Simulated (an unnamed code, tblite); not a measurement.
Two members of one family (Ni(II)(chelate)2), computed with the unnamed code in the gas phase. The two geometries come from different levels. HOMO and LUMO are taken over both spins. A negative affinity means that the extra electron isn't bound at that geometry and level; within about 0.2 eV of zero the sign isn't settled. Singlets are spin-restricted. Sets without diffuse functions give affinities that are too small. The spins of the ions were chosen, not always searched. Names give formal oxidation states. A dash marks a value that wasn't run or was left out as unsound. The structures are stationary points that may keep the symmetry of their start. Remarks come from the PBE and PBE0 runs and from stability tests at other levels; not every state was tested. A HOMO above zero means that the electron is unbound at that level and held by the basis, or that self-interaction error raises the level; the energy of removing that electron tells which. HOMO above LUMO (over both spins in singlets and doublets, within one spin in higher multiplets; at PBE or PBE0), or a gap under 0.15 eV within one spin, warns that the state may not be the lowest or that an electron is smeared out.

First: Ni(3-Meacac)2 (triplet, charge 0, PBE-D4/def2-SVP geometry; reduced ion doublet).

```xyz
35

Ni    0.0404   -0.0147    0.0328
O     1.8639    0.1046   -0.5094
C     2.4109   -0.3551   -1.5763
C     3.8974   -0.0698   -1.6838
C     1.7306   -1.0771   -2.5983
C     2.4712   -1.5774   -3.8207
C     0.3358   -1.3551   -2.4943
C    -0.3473   -2.1352   -3.5989
O    -0.4318   -0.9979   -1.5319
H     4.4905   -1.0049   -1.7496
H     4.1333    0.5332   -2.5844
H     4.2128    0.4916   -0.7857
H     2.0374   -1.1835   -4.7647
H     2.4450   -2.6853   -3.9037
H     3.5350   -1.2840   -3.8143
H    -1.4146   -2.2653   -3.3445
H     0.1202   -3.1323   -3.7379
H    -0.2661   -1.6101   -4.5726
O    -0.4398   -0.7527    1.7230
C    -1.1456   -0.2217    2.6552
C    -1.3350   -1.1103    3.8721
C    -1.7242    1.0782    2.6029
C    -2.5416    1.6114    3.7599
C    -1.5478    1.9125    1.4597
C    -2.1758    3.2911    1.4462
O    -0.8905    1.6090    0.4009
H    -0.9234   -0.6399    4.7887
H    -2.4070   -1.3187    4.0634
H    -0.8100   -2.0649    3.6937
H    -3.5841    1.8565    3.4608
H    -2.1108    2.5452    4.1822
H    -2.6114    0.8889    4.5913
H    -1.9372    3.7891    0.4894
H    -1.8016    3.9122    2.2861
H    -3.2788    3.2326    1.5626
```

| level | HOMO (eV) | LUMO (eV) | gap (eV) | vertical EA (eV) |
| --- | --- | --- | --- | --- |
| PBE-D4/def2-SVP | -4.08 | -2.90 | 1.18 | – |
| PBE-D4/def2-TZVP | -4.39 | -3.14 | 1.25 | 0.57 |
| r2SCAN-D4/def2-TZVP | -4.87 | -2.70 | 2.17 | 0.37 |
| B3LYP-D4/6-31G | -5.71 | -1.09 | 4.61 | – |
| PBE0-D4/def2-TZVP | -6.16 | -1.18 | 4.98 | 0.13 |

Metal–donor distances: 4 × O 1.91 Å. The relaxed singlet lies at -0.69 eV (PBE-D4/def2-TZVP) to 0.23 eV (r2SCAN0-D4/def2-TZVP) from the triplet, so the order hangs on the level. Remarks: singlet lower at PBE0, restricted SCF unstable in HF (singlet), HOMO above zero (-1 doublet), gap within one spin near zero at PBE or PBE0 (-1 doublet), spin-contaminated (⟨S²⟩ up to 0.94) (-1 doublet).

Second: cis-Ni(mmp)2 (singlet, charge 0, r2SCAN-D4/def2-SVP geometry).

```csv
atom,x (Å),y (Å),z (Å)
Ni1,0.109,-0.025,0.052
O2,1.743,0.727,-0.090
C3,1.879,1.191,-1.396
C4,1.901,0.033,-2.410
C5,3.172,2.005,-1.488
C6,0.676,2.107,-1.656
O7,-0.484,1.347,-1.223
C8,-1.558,2.168,-0.777
H9,2.693,-0.673,-2.118
H10,0.943,-0.514,-2.384
H11,2.084,0.378,-3.442
H12,4.023,1.340,-1.282
H13,3.169,2.796,-0.723
H14,3.309,2.458,-2.484
H15,0.520,2.406,-2.709
H16,0.759,3.003,-1.016
H17,-2.364,1.503,-0.441
H18,-1.915,2.804,-1.605
H19,-1.236,2.804,0.065
O20,0.651,-1.277,1.234
C21,-0.414,-1.527,2.097
C22,-0.743,-0.298,2.963
C23,-0.049,-2.721,2.982
C24,-1.611,-1.893,1.209
O25,-1.667,-0.853,0.194
C26,-2.230,-1.300,-1.033
H27,0.173,0.018,3.486
H28,-1.065,0.543,2.325
H29,-1.534,-0.502,3.706
H30,0.822,-2.451,3.598
H31,0.237,-3.578,2.353
H32,-0.876,-3.015,3.647
H33,-2.591,-1.931,1.720
H34,-1.408,-2.855,0.707
H35,-2.193,-0.459,-1.738
H36,-3.277,-1.614,-0.877
H37,-1.648,-2.144,-1.444
```

**Question.** Estimate how these quantities change from the first to the second (second minus first).

**Answer.** 
| level | Δ HOMO (eV) | Δ LUMO (eV) | Δ gap (eV) | Δ vertical EA (eV) |
| --- | --- | --- | --- | --- |
| PBE-D4/def2-SVP | 0.89 | 0.93 | 0.03 | – |
| PBE-D4/def2-TZVP | 0.82 | 0.85 | 0.02 | -0.76 |
| r2SCAN-D4/def2-TZVP | 1.00 | 0.63 | -0.37 | -0.61 |
| B3LYP-D4/6-31G | 1.00 | 0.73 | -0.27 | – |
| PBE0-D4/def2-TZVP | 0.56 | 0.52 | -0.03 | -0.32 |

Metal–donor distances: 4 × O 1.80 to 1.97 Å. The relaxed triplet lies at -0.12 eV (PBE0-D4/def2-TZVP) to 0.30 eV (PBE-D4/def2-TZVP) from the singlet, so the order hangs on the level. Remarks: triplet lower at PBE0, restricted SCF unstable in HF, HOMO above zero (-1 doublet).

Cost: PBE-D4/def2-SVP single point in the unnamed code (2 runs, 35 to 37 atoms), 2.6 to 3.8 s each on one NVIDIA H100 GPU, with 2 threads; B3LYP-D4/6-31G single point in the unnamed code (4 runs, 35 to 37 atoms), 2.4 to 7.5 s each on one NVIDIA H100 GPU, with 2 threads; r2SCAN-D4/def2-TZVP single point in the unnamed code (7 runs, 35 to 37 atoms), 4.3 to 19 s each on one NVIDIA H100 GPU, with 2 threads; r2SCAN0-D4/def2-TZVP single point in the unnamed code (2 runs, 35 atoms), 4 to 13 s each on one NVIDIA H100 GPU, with 2 threads; PBE-D4/def2-SVP relaxation in the unnamed code (35 atoms), 17 s on one NVIDIA H100 GPU, with 2 threads; r2SCAN-D4/def2-SVP relaxation in the unnamed code (37 atoms), 31 s on one NVIDIA H100 GPU, with 2 threads. The times give a sense of scale, and aren't a controlled comparison. The hosts and some GPUs were shared with other jobs. The unnamed code was a development build.
